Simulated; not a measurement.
Program: an electronic-structure code.

A structure relaxed at PBE0-D4/def2-TZVP, charge 0, multiplicity 1:

Cartesian coordinates in Å:
```
C -1.374 -1.912 1.221
N -0.623 -0.843 0.599
B -0.211 -0.770 -0.721
Si 0.830 0.826 -1.375
C 1.139 2.098 -0.018
H -1.574 -2.682 0.477
H -0.816 -2.364 2.047
H -2.330 -1.552 1.613
H -0.398 -0.091 1.234
H -0.503 -1.691 -1.437
H 2.147 0.395 -1.935
H 0.105 1.493 -2.500
H 1.711 1.662 0.806
H 1.704 2.952 -0.397
H 0.196 2.478 0.386
```

(1) Give its formula and SMILES.

(2) Point group (tolerance 0.08 Å, 0.16 Å for H)?

(3) Summarise the bond lengths by kind.

Answers

(1) C2H10BNSi, `CNB[SiH2]C`.

(2) Cs.

(3) 1 × C–N 1.447 Å; 6 × C–H 1.089 to 1.094 Å; 1 × B–N 1.385 Å; 1 × H–N 1.010 Å; 1 × B–Si 2.015 Å; 1 × B–H 1.202 Å; 1 × C–Si 1.885 Å; 2 × H–Si 1.495 Å.

Wall times of runs on this molecule (15 atoms): PBE0-D4/def2-TZVP relaxation, 21 s; PBE0-D4/def2-TZVP vibrational analysis, 2.9 min. They ran on 4 threads of Intel Xeon Platinum 8581C. The hosts were shared with other jobs. The program was a development build.
